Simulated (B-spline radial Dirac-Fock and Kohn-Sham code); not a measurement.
How the binding energies of Np⁺ add up

System: neptunium as Np⁺, configuration [Rn] 5f2 6d3 7s1 (an excited configuration); nuclear rms radius 5.7436 fm (A = 237).

Model: Dirac-Fock energy differences between relaxed states, corrected for Breit and QED terms. Program: a radial B-spline solver. No correlation. Energies are counted from the vacuum level. Subshells whose hole state is unreliable or did not converge are left out.

All terms are in eV, carry their sign (relaxation lowers the binding energy) and add up to the binding energy; ⟨r⟩ is the mean radius of the orbital in the initial state.

```tsv
subshell	−ε (Koopmans)	relaxation	Gaunt	retardation	self-energy	vacuum polarisation	binding energy	⟨r⟩ (bohr)
1s	119557.6	-106.05	-551.77	53.41	-356.60	90.51	118687.0	0.013
2s	22626.7	-63.63	-67.33	5.24	-58.68	14.38	22456.7	0.056
2p1/2	21800.3	-69.55	-113.57	10.77	-5.40	1.74	21624.3	0.045
2p3/2	17756.9	-63.24	-71.58	17.14	-5.38	-0.43	17633.4	0.055
3s	5831.9	-36.16	-13.28	1.02	-13.78	3.37	5773.0	0.145
3p1/2	5456.7	-37.79	-22.48	1.73	-1.61	0.45	5397.0	0.136
3p3/2	4513.0	-34.32	-13.65	3.46	-1.42	-0.14	4466.9	0.154
3d3/2	3923.2	-38.09	-9.97	0.97	0.89	-0.15	3876.9	0.133
3d5/2	3734.3	-36.95	-6.96	1.06	0.41	-0.14	3691.7	0.139
4s	1555.6	-17.06	-2.99	0.23	-3.66	0.90	1533.0	0.314
4p1/2	1384.8	-17.22	-5.20	0.38	-0.34	0.11	1362.5	0.313
4p3/2	1134.3	-15.42	-2.81	0.82	-0.30	-0.05	1116.5	0.348
4d3/2	861.6	-15.72	-1.57	0.12	0.28	-0.05	844.7	0.345
4d5/2	815.4	-15.19	-0.85	0.15	0.16	-0.05	799.6	0.355
4f5/2	455.9	-16.05	0.16	-0.11	0.25	-0.04	440.1	0.344
4f7/2	443.9	-15.76	0.49	-0.10	0.20	-0.04	428.7	0.349
5s	376.0	-7.30	-0.60	0.03	-0.89	0.22	367.5	0.656
5p1/2	306.5	-7.02	-1.06	0.06	-0.04	0.02	298.5	0.682
5p3/2	246.5	-6.21	-0.48	0.17	-0.04	-0.02	239.9	0.756
5d3/2	140.7	-5.57	-0.13	0.00	0.09	-0.02	135.0	0.842
5d5/2	131.4	-5.34	0.01	0.01	0.06	-0.01	126.1	0.868
5f	24.47	-3.22	0.16	-0.03	0.05	-0.01	21.42	1.264
6p1/2	50.12	-1.99	-0.17	0.01	0.00	0.00	47.97	1.573
6p3/2	38.66	-1.53	-0.06	0.03	0.00	-0.01	37.09	1.781
6d	13.19	-0.63	0.01	0.00	0.01	0.00	12.58	2.661
7s	12.36	-0.19	-0.01	0.00	-0.03	0.01	12.14	3.647
```

For the deepest level, K (1s), the Breit terms make up -0.420 % of the binding energy, QED -0.224 % and orbital relaxation -0.089 %.

Spin-orbit splittings: 2p 3990.8 eV, 3p 930.1 eV, 3d 185.1 eV, 4p 246.0 eV, 4d 45.09 eV, 4f 11.44 eV, 5p 58.61 eV, 5d 8.89 eV.

Values without a named source are computed, but for edge energies of neutral atoms, which are taken from tables.
